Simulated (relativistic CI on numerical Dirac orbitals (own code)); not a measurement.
Fr38+: sensitivity of the levels to the model

Base calculation: Dirac-Coulomb-Breit CI, orbitals from a KLI potential per configuration, model QED (radiative potential, 1s self-energy scaled to tabulated hydrogen-like ionisation energies), unscaled Slater integrals.

Configuration list (outside the closed core [Ar] 3d10): 4s²4p⁶4d¹⁰4f³, 4s²4p⁶4d⁹4f⁴, 4s²4p⁶4d¹⁰4f²5s, 4s²4p⁵4d¹⁰4f⁴, 4s²4p⁶4d¹⁰4f²5p, 4s²4p⁶4d¹⁰4f5s², 4s²4p⁶4d¹⁰4f5s5p, 4s4p⁶4d¹⁰4f⁴, 4s²4p⁶4d¹⁰4f²5d, 4s²4p⁶4d⁹4f³5s, 4s²4p⁶4d⁹4f²5s², 4s²4p⁶4d¹⁰4f²6s, 4s4p⁶4d¹⁰4f²5s². Levels of other configurations are missing.

Variants: (1) one mean potential for all configurations; (2) only the first 3 configurations. Shifts of the energy above 4s²4p⁶4d¹⁰4f³ ⁴I°9/2, in cm⁻¹, for the lowest level and the first level of each name with at least 55 % of one term (blank where a level changes its place among those of its configuration and J or its character, or is not in the variant):

| Level | Base | Δ(1) | Δ(2) |
| --- | --- | --- | --- |
| 4s²4p⁶4d¹⁰4f³ ⁴I°9/2 | 0 | 0 | 0 |
| 4s²4p⁶4d¹⁰4f³ ⁴I°11/2 | 69172 | -181 | -264 |
| 4s²4p⁶4d¹⁰4f³ ⁴I°13/2 | 109777 | -173 | -14 |
| 4s²4p⁶4d¹⁰4f³ ⁴F°5/2 | 118950 | -63 | +2114 |
| 4s²4p⁶4d¹⁰4f³ ⁴G°7/2 | 142876 | -45 | +2339 |
| 4s²4p⁶4d¹⁰4f³ ⁴D°1/2 | 163512 | +19 | +2590 |
| 4s²4p⁶4d¹⁰4f³ ²K°13/2 | 169277 | -224 | +165 |
| 4s²4p⁶4d¹⁰4f³ ²D°5/2 | 223522 | -177 | +1925 |
| 4s²4p⁶4d¹⁰4f³ ²H°9/2 | 231917 | -116 | +3115 |
| 4s²4p⁶4d¹⁰4f³ ⁴D°7/2 | 238874 | -14 | +3795 |
| 4s²4p⁶4d¹⁰4f³ ²P°1/2 | 238962 | -142 | +2305 |
| 4s²4p⁶4d¹⁰4f³ ²I°13/2 | 245129 | -137 | +1129 |
| 4s²4p⁶4d¹⁰4f³ ²L°17/2 | 251255 | -134 | +1634 |
| 4s²4p⁶4d⁹4f⁴ ⁶G3/2 | 2190919 | -219 | -701 |

At this charge energies of transitions that change n are usually good to better than 1 %, and those within a shell (Δn = 0) to a few per cent. Terms inside the open d or f shell come out 10 to 20 % too wide with unscaled integrals.

Ionisation energy from the two ground configurations alone: base 1653.61 eV. The NIST ASD value (theoretical) is 1670 eV.

LS names give the leading component of a level, which can be under half, so a name can repeat, a term be missing and a line seem to break the LS rules.

Run times: 3 timed runs behind this took 1.1 to 3.2 s of wall time each, on one thread (processor not recorded).
